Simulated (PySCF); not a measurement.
A mixed set of molecules. Method: TDDFT CAM-B3LYP/def2-SVPD, vertical, gas phase, core orbitals frozen in the response (PySCF). Geometries: GFN2-xTB; one conformer of each isolated species. Triplets are in the Tamm–Dancoff approximation. 'Strongest' means the level of largest summed f among the lowest 8 singlets; it needn't be the same kind of state in each.

Task: Rank by computed lowest singlet excitation energy, lowest first.
A. `CCC[C@@H](F)[SiH2]O`
B. `C=C[C@@H]1[SiH2]N[Si@@H]1C#N`
C. `CC1=C[SiH2]N[Si@H]1C#N`
D. `C#C[Si@]1(F)C=C(CF)[SiH2]1`
E. `C=N[SiH2][SiH2]/C=C\C#N`
F. `[H]/N=C\C(C#N)=C\[SiH2][SiH3]`
G. `CC(=O)[SiH2]N([SiH3])[SiH3]`
H. `C=N[C@H]1[SiH2][C@H](C#N)[SiH2]1`

Result: G (3.68 eV), E (4.01 eV), F (4.36 eV), H (5.00 eV), B (5.34 eV), D (5.57 eV), C (6.13 eV), A (6.88 eV).

```
                          SMILES  S1 (eV)  gap (eV)  f (strongest)  T1 (eV)  α (au)  first f ≥ 0.01 (nm)    S1 mainly
     CC(=O)[SiH2]N([SiH3])[SiH3]     3.68      8.33           0.05     3.04   110.1                  220    H→L (94%)
         C=N[SiH2][SiH2]/C=C\C#N     4.01      7.55           0.14     3.44   110.4                  224  H→L+1 (87%)
   [H]/N=C\C(C#N)=C\[SiH2][SiH3]     4.36      7.80           0.47     3.14   117.8                  235  H-1→L (82%)
C=N[C@H]1[SiH2][C@H](C#N)[SiH2]1     5.00      9.16           0.36     4.22   109.9                  203  H→L+1 (89%)
    C=C[C@@H]1[SiH2]N[Si@@H]1C#N     5.34      8.10           0.53     4.23   106.0                  232    H→L (95%)
      C#C[Si@]1(F)C=C(CF)[SiH2]1     5.57      9.13           0.11     4.23   108.2                  197    H→L (83%)
          CC1=C[SiH2]N[Si@H]1C#N     6.13      9.32           0.28     4.12   102.9                  202  H→L+1 (42%)
             CCC[C@@H](F)[SiH2]O     6.88     10.19           0.10     6.51    79.3                  158    H→L (86%)
```

H and L stand for HOMO and LUMO.

Without π bonds the low states are Rydberg-like; a valence basis with one diffuse set may place them up to an eV too high.

Cost: 8 timed runs behind this (TDDFT CAM-B3LYP/def2-SVPD; inputs of 15 to 18 atoms) took 76 s to 2.2 min of wall time each (median 1.9 min), on one thread of Arm Neoverse N1 or Arm Neoverse V1. The hosts were shared with other jobs.
